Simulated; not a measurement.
(EtBe-mu-OH)2 (C4H12Be2O2). Charge 0, multiplicity 1. Geometry PBE-D4/def2-SVP, basis def2-TZVP.

```
run  HOMO (eV)  LUMO (eV)
  A      -5.89      -0.31
  B      -6.96      -0.27
  C      -5.65      -0.96
  D      -6.76      -0.56
```

B3LYP takes the VWN-RPA correlation.

Problem. The runs used B3LYP, PBE, PBE0, r2SCAN. Estimate which is which.

Solution. A r2SCAN (0 % exact exchange); B PBE0 (25 % exact exchange); C PBE (0 % exact exchange); D B3LYP (20 % exact exchange). Exact exchange lowers occupied and raises empty levels; among semilocal functionals meta-GGAs tend to open the gap a little, and such runs are hard to tell apart. The gap grows from 4.69 eV (PBE) to 6.69 eV (PBE0).

Run times: 4 timed runs behind this (inputs of 20 atoms) took 4.3 to 7 s of wall time each, on 4 threads of Arm Neoverse V1. For example: PBE-D4/def2-TZVP single point, 4.3 s. The hosts were shared, and the program was a development build.
